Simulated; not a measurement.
Reaction (substitution at a C–C bond): `C[CH]1[S][GeH2]1` + `CC(=N)[SiH3]` → `C/N=C(\C)[SiH3]` + `[CH2]1[S][GeH2]1`

Computed with an electronic-structure code on PBE0-D4/def2-TZVP structures; ΔE is electronic, products minus reactants. CCSD(T)/CBS is the MP2 limit (def2-TZVPP, def2-QZVPP) plus CCSD(T) − MP2 in def2-TZVPP, frozen cores. Functionals use def2-TZVPP. B3LYP here is the variant with VWN-RPA as its local correlation; programs differ in this. For Ge outer-core shells are correlated without core-valence functions, which leaves a few kJ/mol of doubt a bond. Scalar relativity is left out up to krypton. Each species was taken in one conformer, which may not be the lowest.

```csv
level,ΔE (kcal/mol)
r2SCAN,7.8
B3LYP,7.4
MP2/def2-QZVPP,8.9
MP2/CBS(def2),9.1
```

Task: What does CCSD(T)/CBS give? (An estimate is asked.)

Result: The calculation gave: +8.6 kcal/mol. The listed levels differ from it by -0.8, -1.2, 0.3, 0.5 kcal/mol.

Largest T1 diagnostic among the species: 0.012.

CCSD(T)/CBS has its own doubt, a few kJ/mol and more with outer-core shells, so smaller differences from it don't rank the levels.

Wall-clock times of runs on species here (7 to 14 atoms): PBE0-D4/def2-TZVPP single point (4 runs), 2.9 to 3.8 s each; CCSD(T)/def2-TZVPP single point (4 runs), 38 s to 7.9 min each. They ran on 2 to 4 threads of AMD EPYC 7B13 or Arm Neoverse V1. The hosts were shared with other jobs. The program was a development build.
